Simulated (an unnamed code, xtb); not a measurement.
One start relaxed at several levels (xtb for GFN2-xTB, else the unnamed code in def2-TZVP; the unnamed code runs restricted): H8O2Si3 (intended: SMILES O[Si](O)([SiH3])[SiH3]), H11 moved onto O1.

```xyz
13

O      1.7367     0.3522     0.6406
Si     0.3726    -0.2411    -0.2154
O      0.8959    -1.0890    -1.6135
Si    -0.9244     1.4727    -0.8197
Si    -0.7990    -1.6124     1.1019
H      2.2753    -0.4535     0.8441
H      0.0613    -1.3980    -2.0480
H     -0.1598     2.3833    -1.6844
H     -1.3719     2.1906     0.3829
H     -2.0930     0.9612    -1.5506
H      1.2045     1.0502     1.1602
H     -1.2490    -0.8754     2.2918
H      0.0507    -2.7407     1.5101
```
Charge 0, spin multiplicity 1.

Bonds are judged by distance (1.2 times the sum of covalent radii, 1.32 for bridging hydrogen, 1.5 where pieces are held stiffly; atoms across a flat four-ring of two O, N, S or halogen bridges, and doubly bridged s-block atoms, are not joined).

```tsv
level	first stationary point	lowering from it (kcal/mol)	final structure	point group	O–Si bonds (Å)	Si–Si bonds (Å)	O–H bonds (Å)	lowest mode (cm⁻¹)	rough cost (core-s, shared machine)
GFN2-xTB	very flat minimum (lowest mode 16 cm⁻¹; its symmetry is not resolved)	0.0	complex of H6OSi3 + H2O (closest contact O···H 1.9 Å), O.O[Si](=[SiH2])[SiH3]	C1	1.661	2.231 to 2.303	0.953 to 0.965	16	-
PBE	minimum	0.0	lost Si–H; formed O–H (bonds: 3 H–O, 5 H–Si, 2 O–Si, 2 Si–Si)	C1	1.685 to 2.028	2.322 to 2.370	0.972 to 0.999	76	700
B3LYP (VWN5)	minimum	0.0	lost Si–H; formed O–H (bonds: 3 H–O, 5 H–Si, 2 O–Si, 2 Si–Si)	C1	…	…	…	81	1000
```

### Question
Estimate the withheld B3LYP (VWN5) entries.

### Answer

- B3LYP (VWN5), O–Si bonds (Å): 1.669 to 2.028
- B3LYP (VWN5), Si–Si bonds (Å): 2.325 to 2.371
- B3LYP (VWN5), O–H bonds (Å): 0.963 to 0.979

GFN2-xTB: Another start of this set ends 71.3 kcal/mol lower at this level (the intended structure, SMILES O[Si](O)([SiH3])[SiH3]; C1).
GFN2-xTB: Distances between the pieces and their soft modes are only loosely converged.
PBE: Another start of this set ends 51.9 kcal/mol lower at this level (the intended structure, SMILES O[Si](O)([SiH3])[SiH3]; Cs).
B3LYP (VWN5): Another start of this set ends 59.4 kcal/mol lower at this level (the intended structure, SMILES O[Si](O)([SiH3])[SiH3]; Cs).
